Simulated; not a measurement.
`C[SiH2]S[SiH2]F` + H₂ → `F[SiH2]S[SiH3]` + CH₄ at 298.15 K and 1 bar (hydrogenolysis of the Si–C bond).

Gas-phase electronic energies from the program, PBE0-D4/def2-TZVP geometries. CCSD(T)/CBS adds triple-zeta CCSD(T) − MP2 to the extrapolated MP2 energy (def2 sets, frozen cores). This one scheme is used for every species. Each species was taken in one conformer, which may not be the lowest.

| species | CCSD(T)/CBS energy (Eh) | H − E (kJ/mol) | S (J/(mol·K)) |
| --- | --- | --- | --- |
| `C[SiH2]S[SiH2]F` | -1118.12196 | 226.3 | 388.5 |
| H₂ | -1.17544 | 35.1 | 130.4 |
| `F[SiH2]S[SiH3]` | -1078.84190 | 145.7 | 355.0 |
| CH₄ | -40.46206 | 127.4 | 186.2 |

H − E and S are ideal-gas, rigid-rotor, harmonic terms from PBE0-D4/def2-TZVP, for one conformer and one mirror image of each species. The MP2-based limit puts H₂ 0.8 mEh under its directly extrapolated value; such offsets cancel only in part. 1 Eh = 2625.50 kJ/mol, R = 8.31446 J/(mol·K).

Task: By hand: ΔE, ΔH, ΔS and ΔG.

Result: ΔE = (-1078.84190) + (-40.46206) − (-1118.12196) − (-1.17544) = -0.00656 Eh = -17.2 kJ/mol. Δ(H − E) = 145.7 + 127.4 − 226.3 − 35.1 = 11.7, so ΔH = -5.5 kJ/mol. ΔS = 355.0 + 186.2 − 388.5 − 130.4 = 22.3 J/(mol·K). ΔG = -5.5 − 298.15 × (22.3)/1000 = -12.1 kJ/mol.

Task: By hand: the equilibrium constant, and the temperature at which ΔG would vanish if ΔH and ΔS stayed fixed.

Result: log₁₀ K = −ΔG/(RT ln 10) = 2.1. ΔH and −TΔS have one sign here, so there is no such temperature.

TΔS isn't small against ΔH here. A doubt of 5 kJ/mol in ΔE shifts log₁₀ K by 0.9 here. Other conformers and mirror images would add mixing entropy, several J/(mol·K) or more a flexible species. Modes under 60 cm⁻¹, often nearly free rotors, make the harmonic entropy too high. These are equilibria of isolated gas molecules and say nothing of rates. Largest T1 diagnostic: 0.012 (customary marks: 0.02 for closed shells, 0.045 for open ones).

Wall-clock times of runs on species here (2 to 12 atoms): PBE0-D4/def2-TZVP relaxation (4 runs), 0.15 s to 2 min each; PBE0-D4/def2-TZVP vibrational analysis (4 runs), 0.15 s to 8.5 min each. They ran on 2 to 4 threads (processor not recorded). The program was a development build.
